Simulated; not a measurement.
Program: an electronic-structure code. Geometries: PBE0-D4/def2-TZVP. ΔE: electronic, gas phase. CCSD(T)/CBS is the MP2 limit (def2-TZVPP, def2-QZVPP) plus CCSD(T) − MP2 in def2-TZVPP, frozen cores. Functionals use def2-TZVPP. B3LYP here is the variant with VWN-RPA as its local correlation; programs differ in this. For Ge outer-core shells are correlated without core-valence functions, which leaves a few kJ/mol of doubt a bond. Scalar relativity is left out up to krypton. One conformer a species, not always the lowest.

Reaction (formal exchange of groups at the Si–Ge bond): `[NH2][GeH2][SiH2]O` + `C=C[SiH](O)O` → `O[SiH2]/C=C\[SiH](O)O` + `[NH2][GeH3]`

`[NH2][GeH2][SiH2]O`:

Z-matrix (Å, degrees):
```
Ge
Si 1 2.395
N 1 1.882 2 96.4
H 1 1.543 2 118.2 3 117.1
H 1 1.540 2 115.8 3 -111.7
O 2 1.645 1 99.5 3 7.4
H 2 1.487 1 113.2 3 125.9
H 2 1.488 1 113.0 3 -111.2
H 3 1.012 1 113.2 2 104.0
H 3 1.011 1 113.3 2 -133.3
H 6 0.977 2 110.0 1 -2.6
```

`C=C[SiH](O)O`:

Z-matrix (Å, degrees):
```
Si
C 1 1.850
O 1 1.645 2 111.7
O 1 1.645 2 105.0 3 122.8
H 1 1.482 2 113.5 3 -116.0
C 2 1.331 1 123.3 3 -125.4
H 2 1.089 1 118.4 3 54.2
H 3 0.959 1 116.8 2 49.8
H 4 0.958 1 117.3 2 173.4
H 6 1.087 2 122.2 1 179.5
H 6 1.086 2 121.3 1 -0.5
```

`O[SiH2]/C=C\[SiH](O)O`:

Cartesian coordinates in Å:
```
O -0.410 -2.062 0.576
Si -1.369 -1.638 -0.682
C -0.962 0.049 -1.371
C -0.063 0.937 -0.928
Si 1.106 0.809 0.504
O 1.724 2.306 0.789
O 0.239 0.317 1.829
H -0.316 -1.406 1.282
H -1.161 -2.657 -1.743
H -2.816 -1.624 -0.323
H -1.553 0.335 -2.246
H 0.028 1.880 -1.471
H 2.244 -0.121 0.275
H 2.676 2.391 0.820
H 0.632 0.483 2.689
```

`[NH2][GeH3]`:

Cartesian coordinates in Å:
```
N -1.130 0.244 0.119
Ge 0.628 -0.177 -0.241
H -1.562 -0.367 0.799
H -1.263 1.198 0.426
H 1.110 0.806 -1.318
H 1.574 -0.082 0.980
H 0.643 -1.621 -0.765
```

| level | ΔE (kcal/mol) | difference from CCSD(T)/CBS |
| --- | --- | --- |
| PBE-D4 | 4.4 | 1.9 |
| r2SCAN-D4 | 2.5 | 0.0 |
| PBE0-D4 | 3.4 | 0.9 |
| B3LYP-D4 | 2.0 | -0.5 |
| ωB97X-V | 2.2 | -0.3 |
| ωB97M-V | 2.0 | -0.5 |
| B2PLYP | 2.4 | -0.1 |
| PBE | 5.2 | 2.7 |
| r2SCAN | 2.9 | 0.4 |
| PBE0 | 4.2 | 1.7 |
| B3LYP | 3.3 | 0.8 |
| HF/def2-TZVPP | 0.3 | -2.2 |
| MP2/def2-TZVPP | 1.4 | -1.1 |
| SCS-MP2/def2-TZVPP | 1.1 | -1.4 |
| CCSD/def2-TZVPP | 1.8 | -0.7 |
| CCSD(T)/def2-TZVPP | 1.9 | -0.6 |
| HF/def2-QZVPP | 0.0 | -2.5 |
| MP2/def2-QZVPP | 1.6 | -0.9 |
| SCS-MP2/def2-QZVPP | 1.2 | -1.3 |
| HF/CBS(def2) | -0.1 | -2.6 |
| MP2/CBS(def2) | 2.0 | -0.5 |
| CCSD/CBS(def2) | 2.4 | -0.1 |
| CCSD(T)/CBS | 2.5 | 0 |

Largest T1 diagnostic among the species: 0.012.

In def2-TZVPP, CCSD(T) changes the Hartree–Fock value by +1.6 kcal/mol (the triples alone add +0.1 kcal/mol) and MP2 changes it by +1.1 kcal/mol. From PBE to PBE0 (25 % exact exchange), in def2-TZVPP and without D4, ΔE moves by −1.0 kcal/mol.

CCSD(T)/CBS has its own doubt, a few kJ/mol and more with outer-core shells, so smaller differences from it don't rank the levels.

Wall-clock times of runs on species here (7 to 15 atoms): PBE-D4/def2-TZVPP single point (4 runs), 1.2 to 6.5 s each on 2 to 4 threads, plus one NVIDIA H100 GPU for one of the runs; B3LYP-D4/def2-TZVPP single point (4 runs), 1.9 to 6.5 s each on 2 to 4 threads, plus one NVIDIA H100 GPU for one of the runs; B97M-V/def2-TZVPP single point (2 runs), 4.7 to 7.5 s each on 2 to 4 threads; wB97M-V/def2-TZVPP single point (4 runs), 6 to 13 s each on 2 to 4 threads, plus one NVIDIA H100 GPU for one of the runs; PBE0-D4/def2-TZVP relaxation (4 runs), 9 to 55 s each on 2 to 4 threads, plus one NVIDIA H100 GPU for one of the runs; PBE0-D4/def2-TZVP vibrational analysis (2 runs), 38 s to 2.1 min each on 2 to 4 threads. They ran on AMD EPYC 7R13 or Arm Neoverse V2 (where recorded). Some hosts and some GPUs were shared, and the program was a development build.
